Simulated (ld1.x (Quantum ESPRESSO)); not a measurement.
# Pseudopotential generation for plutonium: ultrasoft, revPBE, scalar-relativistic.

- Element: Pu
- Generator: ld1.x (Quantum ESPRESSO) 7.5
- Type: ultrasoft
- Functional: revPBE
- Relativity: scalar-relativistic
- Frozen core: [Xe] 4f14 5d10
- Valence charge: 16
- Reference configuration: 5f5 6s2 6p6 6d0 7s0 7p0 (charge +3)
- Partial waves: 6s (bound): rcut 1.85, rcutus 2.35 bohr; 7s (bound, empty): rcut 1.85, rcutus 2.35 bohr; 6p (bound): rcut 2.15, rcutus 2.65 bohr; 7p (bound, empty): rcut 2.15, rcutus 2.65 bohr; 6d (bound, empty): rcut 3.25, rcutus 4.25 bohr; 6d channel at -1.1 Ry: rcut 3.25, rcutus 4.25 bohr; 5f (bound): rcut 1.05, rcutus 1.40 bohr; 5f channel at -1.35 Ry: rcut 1.05, rcutus 1.40 bohr
- Local potential: all-electron potential smoothed inside 2.70 bohr (lloc = -2)
- Core correction: none
- Augmentation charge: built from norm-conserving waves at rcut, not smoothed further

All-electron outer shells of the reference configuration (revPBE, scalar-relativistic, ld1.x):

```
shell  level (eV)  outermost node (bohr)  outermost maximum (bohr)
   5p     -250.69                   0.39                      0.67
   5d     -133.49                   0.41                      0.76
   6s      -75.32                   0.75                      1.29
   6p      -47.67                   0.85                      1.54
   5f      -28.29                   0.42                      0.98
   6d      -22.68                   1.02                      2.10
   7s      -22.53                   1.64                      2.99
   7p      -16.41                   2.02                      3.69
```

(1) Is the overlap operator S = 1 + Σ q|β⟩⟨β| positive definite (Bessel basis up to 400 Ry)?

Answers

(1) No: its lowest eigenvalue is -20.075, in the d channel, so the generalised eigenproblem breaks down once the basis is large enough.

Test run stopped at test 1 of 7 (negative rho).

An occupied level of the Bessel-basis test differs from the generator's by 0.92 Ry, so cutoffs and ghosts were not judged. Its overlap operator is not positive definite in a basis up to 400 Ry (lowest eigenvalue d -20.08), so the file is unfit for use: the generalised eigenproblem breaks down once the basis is large enough, and its test numbers describe a broken file.

The run behind this took 2.6 s of wall time on one thread (processor not recorded).
